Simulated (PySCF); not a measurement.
Isomers of C4H10O2SSi2, one GFN2-xTB conformer each. Single-point energies are computed at PBE0/pcSseg-1 (PySCF, gas phase, no added dispersion term), electronic only.

```tsv
SMILES	GFN2-xTB relative energy (kJ/mol)
C=C[Si@](O)(C=O)[SiH2]SC	379.6
O=C1C[C@H](S[SiH3])OC[SiH2]1	307.6
CS(=O)(=O)CC#C[SiH2][SiH3]	572.1
C[C@@H]1CC(=O)O[Si@@H]1S[SiH3]	0.0
```

Conformers: `[CH2:1]=[CH:2][Si@:3]([OH:4])([CH:5]=[O:6])[SiH2:7][S:8][CH3:9]` with C1–C2–Si3–O4 0°, C2–Si3–O4–H -84°, C2–Si3–C5–O6 115°, C2–Si3–Si7–S8 59°, Si3–Si7–S8–C9 -179°; `[O:1]=[C:2]1[CH2:3][C@H:4]([S:5][SiH3:6])[O:7][CH2:8][SiH2:9]1` with C3–C4–S5–Si6 -138°, O1–C2–C3–C4 126°, C2–C3–C4–S5 -176°, C3–C4–O7–C8 -78°, C4–O7–C8–Si9 67°; `[CH3:1][S:2](=[O:3])(=[O:4])[CH2:5][C:6]#[C:7][SiH2:8][SiH3:9]` with C1–S2–C5–C6 -55°; `[CH3:1][C@@H:2]1[CH2:3][C:4](=[O:5])[O:6][Si@@H:7]1[S:8][SiH3:9]` with O6–Si7–S8–Si9 17°, C1–C2–C3–C4 -147°, C2–C3–C4–O5 -162°, C3–C4–O6–Si7 -6°, C4–O6–Si7–S8 112°.

Q: What does PBE0/pcSseg-1 give for the same structures?

A: 
```json
{"SMILES": "C[C@@H]1CC(=O)O[Si@@H]1S[SiH3]", "PBE0/pcSseg-1 E (Eh)": "-1285.37368", "PBE0/pcSseg-1 (kJ/mol)": "0.0", "GFN2-xTB (kJ/mol)": "0.0", "point group": "C1"}
{"SMILES": "C=C[Si@](O)(C=O)[SiH2]SC", "PBE0/pcSseg-1 E (Eh)": "-1285.28501", "PBE0/pcSseg-1 (kJ/mol)": "232.8", "GFN2-xTB (kJ/mol)": "379.6", "point group": "C1"}
{"SMILES": "O=C1C[C@H](S[SiH3])OC[SiH2]1", "PBE0/pcSseg-1 E (Eh)": "-1285.24417", "PBE0/pcSseg-1 (kJ/mol)": "340.0", "GFN2-xTB (kJ/mol)": "307.6", "point group": "C1"}
{"SMILES": "CS(=O)(=O)CC#C[SiH2][SiH3]", "PBE0/pcSseg-1 E (Eh)": "-1285.13027", "PBE0/pcSseg-1 (kJ/mol)": "639.1", "GFN2-xTB (kJ/mol)": "572.1", "point group": "C1"}
```

Both levels put the same isomer lowest; measured from each level's own lowest isomer, the values differ by up to 146.8 kJ/mol (C=C[Si@](O)(C=O)[SiH2]SC: 379.6 against 232.8). As drawn, the lowest has a C=O bond, a C(=O)–O unit and an Si–O bond, which the highest lacks; the highest has a C≡C bond, an Si–Si bond and an S=O bond, which the lowest lacks.

Q: Which frontier levels, dipoles and rotational constants go with these structures?

A: 
| SMILES | HOMO (eV, PBE0/pcSseg-1) | LUMO (eV) | dipole (D) | A, B, C (MHz) |
| --- | --- | --- | --- | --- |
| C[C@@H]1CC(=O)O[Si@@H]1S[SiH3] | -7.65 | -0.67 | 2.68 | 1303, 845.9, 596.6 |
| C=C[Si@](O)(C=O)[SiH2]SC | -6.85 | -1.73 | 1.71 | 1400, 535.9, 483.1 |
| O=C1C[C@H](S[SiH3])OC[SiH2]1 | -6.82 | -1.48 | 3.32 | 1963, 626.0, 497.1 |
| CS(=O)(=O)CC#C[SiH2][SiH3] | -7.93 | -0.67 | 4.13 | 2248, 367.2, 353.0 |

Time and hardware: 4 timed runs behind this (PBE0/pcSseg-1 NMR shielding; inputs of 19 atoms) took 58 s to 1.9 min of wall time each, on one thread of Arm Neoverse N1 or Arm Neoverse V1. The hosts were shared with other jobs, which can slow a run.
